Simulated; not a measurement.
PBE against FCI for [SH2]+, multiplicity 2. Each level is taken at its own relaxed geometries (where no basis is named, cc-pVDZ; correlated levels with the program's default frozen cores; DFT functionals carry a dispersion term only where D3 is named).

The structure compared is the lowest at FCI among those that both levels reach and that pass the checks made (modes over 15 cm⁻¹, clear bonding, no singlet with degenerate open orbitals and, where defined, T1 under 0.022 for singlets or 0.03 for open shells and <S²> within 0.1 of the pure value). Its geometry at FCI:

```xyz
3

S     -0.4984     0.0000     0.0000
H      0.4429     0.0000     0.9984
H      0.4429     0.0000    -0.9984
```
Charge +1, spin multiplicity 2.

| quantity | HF | PBE | MP2 | CCSD(T) | FCI |
|---|---|---|---|---|---|
| mean S–H bond (Å) | 1.354 | [?] | 1.365 | 1.372 | 1.372 |
| highest mode (cm⁻¹) | 2776 | [?] | 2696 | 2630 | 2625 |
| harmonic zero-point energy (kcal/mol) | 9.75 | [?] | 9.39 | 9.19 | 9.17 |

Estimate the withheld PBE values from the levels shown.


- mean S–H bond (Å), PBE: 1.388
- highest mode (cm⁻¹), PBE: 2505
- harmonic zero-point energy (kcal/mol), PBE: 8.75

PBE − FCI: mean S–H bond (Å) +0.016; highest mode (cm⁻¹) -120; harmonic zero-point energy (kcal/mol) -0.42.

The ab initio and DFT runs are unrestricted. FCI started from a stationary point reached with frozen-core CCSD(T)/cc-pVDZ. Only some starts were tried; other isomers or loose complexes may lie lower. Modes are matched by rank, not by symmetry. 

Full CI is exact within this basis and frozen core, and small bases are far from the limit. Differences are taken before rounding.
Like structures have the same bonds, angles within 12° and torsions within 30°; open shells and d-metal species must also agree within 0.045 Å and 12 % in the top mode, and such a diatomic may not be both longer by over 0.015 Å and stiffer by over 3 % at one level, to screen out the grossest mismatches of electronic state.
FCI: Full CI is exact only within this basis and frozen core, and gives the lowest state of the symmetry of its starting determinant.
Bonds are judged by distance (1.2 times the sum of covalent radii, 1.32 for bridging hydrogen, 1.5 where pieces are held stiffly; atoms across a flat four-ring of two O, N, S or halogen bridges, and doubly bridged s-block atoms, are not joined).
